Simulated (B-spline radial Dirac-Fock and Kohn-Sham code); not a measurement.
## Bk¹⁷⁺: scattering cross sections and density moments

System: the Bk¹⁷⁺ ion, 1s2 2s2 2p6 3s2 3p6 3d10 4s2 4p6 4d10 4f14 5s2 5p6 5d10 6s2.

Calculated with a radial finite-basis atomic code, using Dirac-Fock orbitals of the configuration average with a finite nucleus.

- Sum of ⟨r⟩: 27.88 bohr
- Sum of ⟨r²⟩: 16.87 bohr²
- Sum of ⟨1/r⟩: 855.04 per bohr
- Langevin diamagnetic susceptibility: -13.4 × 10⁻⁶ cm³/mol
- Lamb shielding (α²/3)Σ⟨1/r⟩: 15180 ppm

Coherent scattering is the Thomson cross section weighted by f₀², without anomalous dispersion; incoherent scattering is Klein-Nishina weighted by S. The Lamb formula is the non-relativistic shielding expression. Electron correlation is left out. A dash stands where the photon energy is too low for the impulse approximation behind that column.

```
hν (keV)  coherent (b)  incoherent (b)  incoherent per electron (b)
       1          4215               –                            –
       2          4093          0.9561                       0.0120
       5          3428           4.189                       0.0524
      10          2296           9.620                        0.120
      20          1169           17.74                        0.222
     200         34.32           29.10                        0.364
     500         6.446           22.28                        0.278
    1000         1.717           16.63                        0.208
```

Incoherent scattering overtakes coherent scattering between 200 and 500 keV.
